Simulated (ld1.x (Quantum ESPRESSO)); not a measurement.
LDA (PZ) TM dataset for Ac (Z = 89), fully relativistic all-electron reference.

The input file (ld1.x (Quantum ESPRESSO) 7.5):

```
&input
   title='Ac', zed=89., rel=2, dft='PZ', iswitch=3,
   config='[Rn] 5f0 6d1 7s1 7p0', rel_dist='average',
   nld=7, rlderiv=3.70, eminld=-8.0, emaxld=5.0, deld=0.04
 /
 &inputp
   pseudotype=2, tm=.true., lloc=0,
   nlcc=.true., new_core_ps=.true., rcore=0.80,
   file_pseudopw='Ac.UPF', file_wfcaegen='ae.wfc', file_wfcncgen='nc.wfc', file_beta='beta', file_chi='chi'
 /
4
6P  2  1   6.00   0.00  3.40  3.40  0.0
5D  3  2  10.00   0.00  1.05  1.05  0.0
5F  4  3   0.00   0.00  1.70  1.70  0.0
6S  1  0   2.00   0.00  2.10  2.10  0.0
 &test
   configts(1)='5d10 5f0 6s2 6p6 6d1 7s1 7p0'
 /
```

Command:

```bash
ld1.x < Ac.in > Ac.out
```

Output (shortened: banner, matrices, multipoles, cross overlaps and the repeated all-electron block are left out):

```
[... start of the log left out ...]

      Wfc   5D  rcut= 1.037  Using Troullier-Martins method

      Wfc   5F  rcut= 1.710  Using Troullier-Martins method

      Wfc   5F  rcut= 1.710  Using Troullier-Martins method

       Warning: n=2, l=0 expected 1 nodes, found 0
       Setting wfc to zero for this iteration
       (This warning will only be printed once per wavefunction)

     ------------------- End of pseudopotential generation -------------------

     Computing logarithmic derivative in   3.68818

       Warning: n=3, l=2 expected 0 nodes, found 1
       Setting wfc to zero for this iteration
       (This warning will only be printed once per wavefunction)

       Warning: n=2, l=1 expected 0 nodes, found 1
       Setting wfc to zero for this iteration
       (This warning will only be printed once per wavefunction)

       Warning: n=1, l=0 expected 0 nodes, found 1
       Setting wfc to zero for this iteration
       (This warning will only be printed once per wavefunction)

     [... 2 repeated lines left out ...]
       (This warning will only be printed once per wavefunction)

 %%%%%%%%%%%%%%%%%%%%%%%%%%%%%%%%%%%%%%%%%%%%%%%%%%%%%%%%%%%%%%%%%%%%%%%%%%%%%%
     Error in routine run_pseudo (1):
     Errors in PS-KS equation
 %%%%%%%%%%%%%%%%%%%%%%%%%%%%%%%%%%%%%%%%%%%%%%%%%%%%%%%%%%%%%%%%%%%%%%%%%%%%%%

     stopping ...
```

The run stopped because the pseudo-atom solver did not find the valence states with the expected number of nodes, which is the usual sign of a ghost state.

The run took about 1.1 s on one core of a shared server CPU.
